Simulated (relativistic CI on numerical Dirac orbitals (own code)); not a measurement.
## Ds⁷⁺: computed level list

These numbers are calculated, not measured: Dirac-Coulomb-Breit CI, separate exchange-only KLI orbitals for each configuration, QED by a radiative potential, unscaled Slater integrals (own radial code, finite nucleus).

Configuration list (outside the closed core [Xe] 4f14 5d10 5f14 6s2): 6p⁶6d³, 6p⁶6d²7s, 6p⁶6d²6f, 6p⁶6d7s7p, 6p⁶6d²7p, 6p⁵6d⁴, 6p⁶6d6f7s, 6p⁶6d²6g, 6p⁶6d²7d, 6p⁶6d²8s, 6p⁶6d7s², 6p⁶6f7s², 6p⁶7s²7p, 6p⁶6g7s², 6p⁶7s²7d, 6p⁶6d6f², 6p⁶6f²7s, 6p⁶6f³, 6p⁶6f²7p, 6p⁶6f²6g, 6p⁶6f²7d, 6p⁶6d7p², 6p⁶7s7p², 6p⁶6f7p², 6p⁶7p³, 6p⁶6g7p², 6p⁶7p²7d, 6p⁶6d5g7s, 6p⁶5g7s², 6p⁶5g6f7s, 6p⁶5g7s7p, 6p⁶5g6g7s, 6p⁶5g7s7d, 6p⁶6d6f7p, 6p⁶6f7s7p, 6p⁶6f6g7p, 6p⁶6f7p7d, 6p⁶6d5g², 6p⁶5g²7s, 6p⁶5g²6f, 6p⁶5g²7p, 6p⁶5g²6g, 6p⁶5g²7d. Double excitations out of closed p, d and f shells are left out; levels of such configurations are missing from the list, as are those of other unlisted configurations, and high levels can miss mixing partners. These lack a partner that the ground configuration has and come out too high: 6p⁶6d²8s.

The lowest level is 6p⁶6d³ ⁴F3/2, with 59 % of that term; Hund's rules for 6p⁶6d³ give ⁴F with J = 3/2, in agreement.

```csv
No.,Configuration,Term,J,E (cm⁻¹),%,Lifetime (s),jj configuration (%)
1,6p⁶6d³,⁴F,3/2,0.0,59,,6d3/2^3 (92)
2,6p⁶6d³,⁴F,5/2,20277.0,88,4.17e-03,6d3/2^2 6d5/2 (96)
3,6p⁶6d³,⁴P,3/2,26575.2,38,4.66e-03,6d3/2^2 6d5/2 (93)
4,6p⁶6d³,⁴F,7/2,28840.1,53,7.42e-02,6d3/2^2 6d5/2 (85)
5,6p⁶6d³,⁴P,1/2,30622.3,56,1.23e-02,6d3/2^2 6d5/2 (98)
6,6p⁶6d³,²G,9/2,31023.5,43,9.59e+00,6d3/2^2 6d5/2 (94)
7,6p⁶6d³,⁴P,5/2,48030.3,65,8.63e-03,6d3/2^2 6d5/2 (68)
8,6p⁶6d³,²G,7/2,50118.3,51,1.81e-03,6d3/2 6d5/2^2 (91)
9,6p⁶6d³,⁴F,9/2,53630.5,53,3.13e-03,6d3/2 6d5/2^2 (89)
10,6p⁶6d³,⁴P,3/2,57074.8,44,1.31e-03,6d3/2 6d5/2^2 (96)
11,6p⁶6d³,²P,1/2,57529.1,52,2.40e-03,6d3/2 6d5/2^2 (96)
12,6p⁶6d³,²H,11/2,63548.9,100,6.61e-03,6d3/2 6d5/2^2 (100)
13,6p⁶6d³,²D,5/2,65334.4,73,2.96e-03,6d3/2 6d5/2^2 (67)
14,6p⁶6d³,²F,5/2,66807.5,49,3.94e-03,6d3/2 6d5/2^2 (86)
15,6p⁶6d³,²F,7/2,70876.2,85,4.64e-03,6d3/2 6d5/2^2 (92)
16,6p⁶6d³,²P,3/2,79816.0,44,1.67e-03,6d5/2^3 (49)
17,6p⁶6d³,²G,9/2,81852.3,54,1.35e-03,6d5/2^3 (92)
18,6p⁶6d²7s,⁴F,3/2,87089.3,84,9.18e-04,6d3/2^2 7s (92)
19,6p⁶6d²7s,⁴F,5/2,93333.7,63,5.73e-04,6d3/2^2 7s (81)
20,6p⁶6d³,²D,3/2,98225.1,85,1.34e-03,6d3/2 6d5/2^2 (51)
21,6p⁶6d³,²D,5/2,104139.6,65,8.18e-04,6d5/2^3 (80)
22,6p⁶6d²7s,⁴P,1/2,109112.6,77,3.41e-04,6d3/2^2 7s (83)
23,6p⁶6d²7s,⁴F,7/2,112995.9,92,4.82e-04,6d3/2 6d5/2 7s (96)
24,6p⁶6d²7s,⁴F,5/2,119654.4,32,3.73e-04,6d3/2 6d5/2 7s (88)
25,6p⁶6d²7s,⁴P,3/2,123569.2,87,3.58e-04,6d3/2 6d5/2 7s (98)
26,6p⁶6d²7s,⁴F,9/2,124952.6,66,4.45e-04,6d3/2 6d5/2 7s (77)
27,6p⁶6d²7s,²F,5/2,128593.5,51,2.72e-04,6d3/2 6d5/2 7s (91)
28,6p⁶6d²7s,²D,3/2,133869.8,51,3.04e-04,6d3/2 6d5/2 7s (80)
29,6p⁶6d²7s,²G,7/2,135009.5,67,3.34e-04,6d3/2 6d5/2 7s (97)
30,6p⁶6d²7s,²P,1/2,142149.5,77,2.54e-04,6d3/2 6d5/2 7s (85)
```

Energies count from the lowest computed level; lifetimes are radiative, by E1, M1, E2 decay to levels of this space only. Filled j subshells are mostly left out of the jj labels.

The mean weight of the leading LS term, summed over parents, in these 30 levels is 63 %, and that of the leading jj configuration (from the same eigenvectors) 86 %, so jj coupling describes them better and the LS labels are nominal.

At this charge configurations can still be misplaced by up to about 7 % of their energy. Terms inside the open d or f shell come out 10 to 20 % too wide with unscaled integrals. Levels and lines within the n = 5 or 6 shells can be off by up to 10 % or somewhat more, and those that change n by about 2 %, since core polarisation is missing.

LS names give the leading component of a level, which can be under half, so a name can repeat, a term be missing and a line seem to break the LS rules.

Time and hardware: the run behind this needed 6.4 s on one thread of Arm Neoverse V2. The host was shared, so the time is rough.
